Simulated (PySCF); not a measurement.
**Correlation energy of Bh(92+) (bohrium, charge +92)**

Starting occupation: [Ne] 3s2 3p3, 3p1/2 with m_j = -1/2, +1/2, 3p3/2 with m_j = +3/2. Computed with PySCF 2.14 in an uncontracted even-tempered set (17 s from 44 bohr⁻², ratio 2.4; 15 p from 57 bohr⁻², ratio 2.4; 4 d from 190 bohr⁻², ratio 2.6; 4 f from 280 bohr⁻², ratio 2.6), with X2C-1e with screened-nucleus spin-orbit coupling, Gaussian nucleus. Frozen: 1s2; 13 electrons correlated; the 44 highest virtual spinors left out.

MP2 pair energies summed by pair of shells (mhartree):

```csv
pair,energy,share (%)
2p3/2-2p3/2,-101.42,15.2
2p1/2-2p3/2,-95.98,14.4
2p3/2-3p1/2,-56.12,8.4
2p3/2-2s1/2,-49.63,7.4
3p1/2-3s1/2,-46.15,6.9
2p3/2-3s1/2,-45.22,6.8
3p1/2-3p1/2,-33.44,5.0
2p1/2-2s1/2,-30.30,4.5
3p3/2-3s1/2,-27.10,4.1
3s1/2-3s1/2,-27.00,4.0
3p1/2-3p3/2,-25.66,3.8
2p1/2-2p1/2,-25.38,3.8
2p3/2-3p3/2,-18.87,2.8
2s1/2-2s1/2,-16.61,2.5
2p1/2-3p1/2,-16.37,2.5
2p1/2-3s1/2,-15.11,2.3
2s1/2-3p1/2,-14.49,2.2
2s1/2-3s1/2,-11.50,1.7
2p1/2-3p3/2,-6.93,1.0
2s1/2-3p3/2,-4.21,0.6
```

Total MP2 correlation energy: -667.45 mhartree.

At this charge the one-electron X2C treatment keeps the bare 1/r₁₂, with no two-electron picture change or Breit term. The effect here is smaller than on the frozen 1s shell.

The PySCF run behind this needed 2.2 s of wall time on one thread of Arm Neoverse N1. The host was shared with other jobs. Work shared with other runs, such as the integrals, isn't counted.
